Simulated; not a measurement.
A set of 12 reactions (ligand exchange), with CCSD(T)/CBS values in kJ/mol:

```csv
reaction,ΔE
`N[SiH2][SiH](N)O` + `C=N` → `C=N[SiH](N)O` + `N[SiH3]`,-69.2
`CC[Si]Cl` + CH₃SH → `CC[Si]SC` + HCl,23.7
`P[SeH]` + `OCS` → `OCSP` + H₂Se,-1.7
`CC(S)N[SiH3]` + `NCS` → `NCS[SiH3]` + `CC(N)S`,-0.2
`[Cl][SnH2][GeH3]` + HI → `[Cl][SnH2][I]` + GeH₄,-65.7
`[OH][GeH2][SeH]` + `NCF` → `[OH][GeH2][NH]CF` + H₂Se,44.4
`F[CH](F)[AlH2]` + `O[SiH](O)O` → `O[SiH](O)[O][AlH2]` + `FCF`,-195.8
`C[O][GaH][SeH]` + H₂Se → `[SeH][SeH]` + `C[O][GaH2]`,112.2
`[SiH3][SiH2]CC=S` + `NC(N)S` → `NC(S)N[SiH3]` + `[SiH3]CC=S`,-44.5
`[BH2][SnH2][CH2]Cl` + `CCO` → `BOCC` + `Cl[CH2][SnH3]`,-147.4
`F[CH]([SiH3])[Al]([F])[Cl]` + CH₃NH₂ → `C[NH][Al]([F])[Cl]` + `FC[SiH3]`,-102.7
`[NH2][GeH2][O][SiH](N)F` + `N[SiH](O)Cl` → `[NH2][GeH2][O][SiH](N)Cl` + `N[SiH](O)F`,-1.5
```

Isolated molecules relaxed with PBE0-D4/def2-TZVP; ΔE leaves out vibrations. CBS: MP2 limit from def2 TZ/QZ plus the TZ coupled-cluster correction, frozen cores. This one scheme is used for every species. Functionals use def2-TZVPP. B3LYP here is the variant with VWN-RPA as its local correlation; programs differ in this. Elements past krypton have def2 core potentials. For Ga, Ge, I, Se, Sn outer-core shells are correlated without core-valence functions, which leaves a few kJ/mol of doubt a bond. Scalar relativity is left out up to krypton. Each species was taken in one conformer, which may not be the lowest. Close contacts that the SMILES don't draw, and that count in the energies: Al···F 1.96 Å in `F[CH](F)[AlH2]`; Cl···B 2.10 Å in `[BH2][SnH2][CH2]Cl`.

Question: Give the mean, mean absolute and largest difference (level minus CCSD(T)/CBS, kJ/mol) for: PBE0-D4, B3LYP-D4, ωB97X-V, B2PLYP, r2SCAN, B3LYP, HF/def2-TZVPP, MP2/def2-TZVPP, SCS-MP2/def2-TZVPP, CCSD/def2-TZVPP, CCSD(T)/def2-TZVPP, MP2/def2-QZVPP, HF/CBS(def2), CCSD/CBS(def2). (Estimate.)

Answer: the program gave:
| level | mean | mean absolute | largest |
| --- | --- | --- | --- |
| PBE0-D4 | 3.4 | 6.1 | 13.5 |
| B3LYP-D4 | -1.1 | 3.9 | -14.9 |
| ωB97X-V | -0.1 | 3.0 | -10.6 |
| B2PLYP | -2.0 | 4.7 | -16.4 |
| r2SCAN | 1.3 | 3.4 | 8.6 |
| B3LYP | -0.6 | 5.8 | -20.4 |
| HF/def2-TZVPP | -9.7 | 17.2 | -57.7 |
| MP2/def2-TZVPP | -2.6 | 4.0 | -9.8 |
| SCS-MP2/def2-TZVPP | -3.8 | 5.5 | -13.1 |
| CCSD/def2-TZVPP | -1.5 | 5.0 | -14.8 |
| CCSD(T)/def2-TZVPP | -0.6 | 2.7 | 8.6 |
| MP2/def2-QZVPP | -2.4 | 3.6 | -9.1 |
| HF/CBS(def2) | -10.3 | 18.1 | -58.8 |
| CCSD/CBS(def2) | -0.9 | 2.6 | -7.2 |

The largest T1 diagnostic in the set is 0.016, for `[SiH3][SiH2]CC=S` (customary mark 0.02).

CCSD(T)/CBS is a level of theory with its own doubt, and the functionals carry their triple-zeta basis error, so these figures describe this set and don't rank the functionals.

Wall-clock times of runs on species here (2 to 14 atoms): PBE0-D4/def2-TZVPP single point (46 runs), 0.2 to 7.5 s each on 2 to 4 threads, plus one NVIDIA H100 GPU for 2 of the runs; wB97X-V/def2-TZVPP single point (46 runs), 0.6 to 16 s each on 2 to 4 threads, plus one NVIDIA H100 GPU for 2 of the runs; PBE0-D4/def2-TZVP relaxation (46 runs), 0.65 s to 1.8 min each on 2 to 4 threads, plus one NVIDIA H100 GPU for 2 of the runs; PBE0-D4/def2-TZVP vibrational analysis (40 runs), 1.5 s to 4.5 min each on 2 to 4 threads. They ran on various AMD EPYC, Arm Neoverse and Intel Xeon processors (where recorded). Some hosts and some GPUs were shared with other jobs. The program was a development build.
